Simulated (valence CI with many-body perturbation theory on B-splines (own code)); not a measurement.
# Energy levels of Fm XCIV

Calculated by configuration interaction combined with many-body perturbation theory (CI+MBPT): five valence electrons over a frozen Dirac-Fock core [He], radial functions for each j: 9 s, 9 p, 8 d, 6 f, 3 g, 1 h, with the one-electron correlation potential Σ1 (screened to all orders), the two-electron term Σ2, the three-electron term Σ3, Breit, model QED; selected single and double excitations, second order for the rest (own B-spline code, finite nucleus).

No measured spectrum was set against this ion. As an estimate, large intervals hold to a few tenths of a per cent, small ones and those within an open d or f shell to about a per cent. Among the levels kept, up to 1500 cm⁻¹ of a level comes from second order outside the variational space, and about a tenth of that is noise between levels of different J, which matters for small intervals.

Levels 1 to 45 of 83, with energies above the lowest level, (2s^2 2p1/2^2 2p3/2) J=3/2. "Leading %" is the weight of the configuration and term that name the level; weights of strongly mixed levels are sums over their largest components and can fall short. In the jj column 3d3/2^4 stands for four electrons in 3d with j = 3/2. Lifetimes count E1, E2, E3, M1 and M2 decay at the calculated energies, and are blank where another channel may lead or the interval is too uncertain; long ones can be off by a factor of two.

```tsv
No.	Configuration	Term	J	E (× 10³ cm⁻¹)	Leading %	Lifetime	g	Leading jj
1	2s2 2p3	2P°	3/2	0.00	50		1.271	2s^2 2p1/2^2 2p3/2 (100 %)
2	2s2 2p3	4S°	3/2	48552	56	548 fs	1.407	2s^2 2p1/2 2p3/2^2 (100 %)
3	2s2 2p3	2D°	5/2	48698	100	2.92 ps	1.125	2s^2 2p1/2 2p3/2^2 (100 %)
4	2s2 2p3	2P°	1/2	49437	100	1.03 ps	0.562	2s^2 2p1/2 2p3/2^2 (100 %)
5	2s 2p4	4P	5/2	53169	68	13.5 fs	1.398	2s 2p1/2^2 2p3/2^2 (100 %)
6	2s 2p4	2S	1/2	54518	66	4.06 fs	1.916	2s 2p1/2^2 2p3/2^2 (100 %)
7	2s 2p4	2P	3/2	54533	54	2.09 fs	1.139	2s 2p1/2^2 2p3/2^2 (100 %)
8	2s2 2p3	2P°	3/2	98228	50	192 fs	1.262	2s^2 2p3/2^3 (99 %)
9	2s 2p4	4P	3/2	102160	87	4.21 fs	1.567	2s 2p1/2 2p3/2^3 (100 %)
10	2s 2p4	2D	5/2	102500	68	4.26 fs	1.248	2s 2p1/2 2p3/2^3 (100 %)
11	2s 2p4	2P	1/2	103470	66	1.76 fs	1.301	2s 2p1/2 2p3/2^3 (100 %)
12	2s 2p4	2D	3/2	103480	57	1.78 fs	0.956	2s 2p1/2 2p3/2^3 (100 %)
13	2p5	2P°	3/2	108580	99	1.42 fs	1.266	2p1/2^2 2p3/2^3 (99 %)
14	2s2 2p2 3s	4P	1/2	126810	45	871 as	1.964	2s^2 2p1/2^2 3s (100 %)
15	2s2 2p2 3p	2P°	1/2	128210	48	56.8 fs	0.622	2s^2 2p1/2^2 3p1/2 (100 %)
16	2s2 2p2 3p	2P°	3/2	142660	36	21.1 fs	1.305	2s^2 2p1/2^2 3p3/2 (100 %)
17	2s2 2p2 3d	2D	3/2	143690	44	1.09 fs	0.769	2s^2 2p1/2^2 3d3/2 (100 %)
18	2s2 2p2 3d	2D	5/2	146970	38	194 as	1.174	2s^2 2p1/2^2 3d5/2 (100 %)
19	2s 2p4	4P	1/2	152460	43	2.07 fs	1.877	2s 2p3/2^4 (100 %)
20	2p5	2P°	1/2	157600	100	1.06 fs	0.561	2p1/2 2p3/2^4 (100 %)
21	2s2 2p2 3s	4P	3/2	175680	88	1.47 fs	1.625	2s^2 2p1/2 2p3/2 3s (100 %)
22	2s2 2p2 3s	2P	1/2	175810	67	652 as	1.267	2s^2 2p1/2 2p3/2 3s (100 %)
23	2s2 2p2 3s	2D	5/2	175810	66	1.31 fs	1.266	2s^2 2p1/2 2p3/2 3s (100 %)
24	2s2 2p2 3s	2D	3/2	175910	64	684 as	0.907	2s^2 2p1/2 2p3/2 3s (100 %)
25	2s2 2p2 3p	4P°	1/2	177040	50	82.8 fs	1.710	2s^2 2p1/2 2p3/2 3p1/2 (100 %)
26	2s2 2p2 3p	4D°	3/2	177080	53	72.8 fs	1.089	2s^2 2p1/2 2p3/2 3p1/2 (100 %)
27	2s2 2p2 3p	2F°	5/2	177150	51	62.5 fs	1.000	2s^2 2p1/2 2p3/2 3p1/2 (100 %)
28	2s2 2p2 3p	2P°	3/2	177830	43	40.0 fs	1.265	2s^2 2p1/2 2p3/2 3p1/2 (99 %)
29	2s 2p3 3s	4P°	5/2	179830	50	1.72 fs	1.540	2s 2p1/2^2 2p3/2 3s (100 %)
30	2s 2p3 3s	2P°	3/2	180210	36	736 as	1.369	2s 2p1/2^2 2p3/2 3s (99 %)
31	2s 2p3 3s	2P°	1/2	181040	44	596 as	0.812	2s 2p1/2^2 2p3/2 3s (100 %)
32	2s 2p3 3s	2P°	3/2	181190	40	1.15 fs	1.346	2s 2p1/2^2 2p3/2 3s (100 %)
33	2s 2p3 3p	2D	5/2	181320	27	486 as	1.274	2s 2p1/2^2 2p3/2 3p1/2 (100 %)
34	2s 2p3 3p	4P	3/2	181350	30	1.24 fs	1.598	2s 2p1/2^2 2p3/2 3p1/2 (100 %)
35	2s 2p3 3p	2P	1/2	182430	37	414 as	1.255	2s 2p1/2^2 2p3/2 3p1/2 (100 %)
36	2s 2p3 3p	2D	3/2	182440	36	625 as	0.940	2s 2p1/2^2 2p3/2 3p1/2 (100 %)
37	2s2 2p2 4s	4P	1/2	186390	45	1.34 fs	1.980	2s^2 2p1/2^2 4s (100 %)
38	2s2 2p2 4p	2P°	1/2	186940	48	2.20 fs	0.642	2s^2 2p1/2^2 4p1/2 (100 %)
39	2s2 2p2 3p	4D°	5/2	191410	51	20.5 fs	1.387	2s^2 2p1/2 2p3/2 3p3/2 (100 %)
40	2s2 2p2 3p	2P°	1/2	191440	38	19.7 fs	1.538	2s^2 2p1/2 2p3/2 3p3/2 (100 %)
41	2s2 2p2 3p	2D°	3/2	191480	52	18.9 fs	1.061	2s^2 2p1/2 2p3/2 3p3/2 (100 %)
42	2s2 2p2 3p	2F°	7/2	191500	66	18.8 fs	1.183	2s^2 2p1/2 2p3/2 3p3/2 (100 %)
43	2s2 2p2 3p	4S°	3/2	191810	36	21.5 fs	1.415	2s^2 2p1/2 2p3/2 3p3/2 (100 %)
44	2s2 2p2 3p	2D°	5/2	191870	68	19.3 fs	1.141	2s^2 2p1/2 2p3/2 3p3/2 (100 %)
45	2s2 2p2 3p	2P°	1/2	192190	88	15.0 fs	0.560	2s^2 2p1/2 2p3/2 3p3/2 (100 %)
```

The ionisation energy to 2s2 2p2 3P_0 of the next ion comes out as 31811 eV (NIST: 31800 ± 400 eV (theoretical)). All 83 levels together are meant to be complete up to 200310 × 10³ cm⁻¹.

The run behind this took 2.7 min of wall time on one thread of Arm Neoverse V1. The host was shared with other jobs.
